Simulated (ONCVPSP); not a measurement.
Scattering properties, ONCV potential for holmium

holmium (Ho), optimised norm-conserving Vanderbilt (ONCV), made with ONCVPSP 4.0.1 (PBE, scalar-relativistic). Core [Kr], reference 4d10 4f11 5s2 5p6 6s1.5 6p0.5. Waves: 5s+6s: rc 2.40 bohr, ncon 4, nbas 7, qcut 6.1 1/bohr, 2 projectors; 5p+6p: rc 2.80 bohr, ncon 4, nbas 8, qcut 3.8 1/bohr, 2 projectors; 4d: rc 0.60 bohr, ncon 4, nbas 9, qcut 14.1 1/bohr, 2 projectors, debl 2.9 Ha; 4f: rc 1.25 bohr, ncon 4, nbas 9, qcut 12 1/bohr, 2 projectors, debl 3.7 Ha. Local part: polynomial inside 0.55 bohr (lpopt 5, dvloc0 0 Ha). Core correction: Teter function fitted to the true core (icmod 2), fcfact 0.3.

In the d channel the program set the typed energies aside and used -5.876, 0.250 Ha.

The phase is arctan(r·R′/R) of the radial function R(r), unwrapped; energies in Ha, scanned from -7 to 5 Ha. A pole is an energy at which the radial function vanishes at the test radius. The pseudo phase is shifted by a multiple of π to meet the all-electron one at the reference energy, and phase errors are pseudo minus all-electron; the curves can meet again beyond the range given. Levels narrower than the energy grid can be missing from the lists of poles.

A narrow feature of the pseudo curve, probably an extra level, lies near 0.08 Ha in the s channel; the grid steps over it, so the window and error are not given (n/a).

```
channel  radius (bohr)  reference energy (Ha)  poles, all-electron      poles, pseudo  unbroken range about the reference energy with phases within 0.05 rad  phase error 1 Ha above the reference energy (rad)
      s           2.43                  -0.16          -1.79, 2.43        -1.79, 2.48                                                                    n/a                                                n/a
      p           2.84                  -0.05          -0.90, 1.99  -0.90, 1.85, 2.66                                                              below 2.0                                             -0.002
      d           0.61                  -5.88                 none               none                                                        the whole range                                             +0.000
      f           1.27                  -0.14                 0.54               0.54                                                        the whole range                                             -0.001
```

Note: ghosts flagged at negative energy: s at -991.7 eV, p at -745.4 eV; GHOST(+) flagged for s at 2.93 eV, p at 58.9 eV. A true bound ghost makes a file unfit for plane-wave use.

Phases in the p channel:

```csv
E (Ha),all-electron,pseudo
-6.96,1.464,1.464
-6.64,1.461,1.461
-6.32,1.457,1.457
-6.00,1.454,1.454
-5.68,1.450,1.450
-5.36,1.446,1.446
-5.04,1.441,1.441
-4.72,1.435,1.435
-4.40,1.429,1.429
-4.08,1.423,1.423
-3.76,1.415,1.415
-3.44,1.405,1.405
-3.12,1.394,1.394
-2.80,1.380,1.380
-2.48,1.361,1.361
-2.16,1.337,1.337
-1.84,1.299,1.299
-1.52,1.226,1.226
-1.20,0.910,0.911
-0.88,-1.605,-1.605
-0.56,-1.847,-1.847
-0.24,-2.040,-2.040
0.08,-2.479,-2.479
0.40,-3.610,-3.610
0.72,-4.272,-4.274
1.04,-4.493,-4.495
1.36,-4.598,-4.603
1.68,-4.664,-4.675
2.00,-4.714,-4.754
2.32,-4.759,-7.443
2.64,-4.809,-7.849
2.96,-4.876,-7.908
3.28,-4.998,-7.959
3.60,-5.352,-8.023
3.92,-6.783,-8.130
4.24,-7.471,-8.387
4.56,-7.643,-9.382
4.88,-7.719,-10.429
```

Run time: the ONCVPSP run behind this needed 5.4 s of wall time on one thread (processor not recorded).
